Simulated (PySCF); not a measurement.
# TDDFT excited states: C5H5FOSSi

C₅H₅FOSSi.
Atom-mapped SMILES: `[O:1]=[C:2]([F:3])[c:4]1[s:5][cH:6][cH:7][c:8]1[SiH3:9]` (hydrogens: H10 on C6; H11 on C7; H12, H13, H14 on Si9)

Cartesian coordinates in Å at the GFN2-xTB level; atoms count from 1:
```
atom  x, y, z in Å
O1    -2.3906    0.9686    0.1070
C2    -1.3794    1.5148    0.4319
F3    -1.4371    2.7872    0.9197
C4    -0.0603    0.9766    0.3704
S5     1.3755    1.8226    0.8615
C6     2.3188    0.4618    0.4374
C7     1.5749   -0.5744   -0.0482
C8     0.1977   -0.2969   -0.0949
Si9   -1.1904   -1.4327   -0.6913
H10    3.3831    0.4991    0.5717
H11    2.0006   -1.5099   -0.3640
H12   -1.8247   -0.8341   -1.8584
H13   -2.0795   -1.7221    0.4260
H14   -0.4893   -2.6611   -1.0910
```

Computed, not measured: PySCF, TDDFT CAM-B3LYP/def2-SVPD, vertical, gas phase, core orbitals frozen in the response.

Task: What does the calculation give for the low-lying excited states?

Result: 

```
state  E (eV)  E (hartree)       f  |μ| (D)     main configurations (H = HOMO, L = LUMO)
   S1    4.88       0.1792   0.189     3.20                       H→L (82%), H-1→L (13%)
   S2    5.07       0.1863   0.129     2.59                       H-1→L (82%), H→L (14%)
   S3    5.37       0.1973  0.0001     0.09                     H-2→L (75%), H-5→L (11%)
   S4    6.15       0.2259  0.0000     0.02                                  H-3→L (90%)
   S5    6.54       0.2404  0.0003     0.11  H-1→L+1 (54%), H-1→L+2 (20%), H-1→L+6 (10%)
   S6    6.65       0.2442  0.0010     0.20         H→L+1 (60%), H→L+2 (20%), H→L+6 (9%)
   S7    7.07       0.2596  0.0064     0.49                     H-5→L (72%), H-2→L (16%)
   S8    7.14       0.2622  0.0048     0.42                     H→L+2 (64%), H→L+1 (27%)
```

Triplets, Tamm–Dancoff:

```json
{"state": "T1", "E (eV)": "3.18", "λ (nm)": "389.8", "main configurations (H = HOMO, L = LUMO)": "H→L (92%)"}
{"state": "T2", "E (eV)": "3.82", "λ (nm)": "324.5", "main configurations (H = HOMO, L = LUMO)": "H-1→L (92%)"}
{"state": "T3", "E (eV)": "4.97", "λ (nm)": "249.4", "main configurations (H = HOMO, L = LUMO)": "H-2→L (70%), H-5→L (12%)"}
```

The lowest singlet comes at 254 nm (470 kJ/mol) in the ultraviolet; it is strong; its leading configuration is HOMO→LUMO (82%). The lowest level is also the most intense of those listed (f = 0.189). Löwdin shares by element: HOMO carbon 76% or more (atoms not listed hold the other 24%); LUMO carbon 45% or more, sulfur 15% (atoms not listed hold the other 40%). Of the 8 states listed, 2 reach f = 0.01 and 3 stay under 0.0005. The oscillator strengths of these states sum to 0.331; summed over the whole spectrum of an exact calculation they would give the number of electrons, 82 (Thomas–Reiche–Kuhn). Weighted by f, the mean energy of these states is 5.03 eV. Singlets were solved by full linear response, triplets in the Tamm–Dancoff approximation.

Hardware: Arm Neoverse V1, one thread, shared host. Cost: 63 s wall.

One conformer stands for the species.
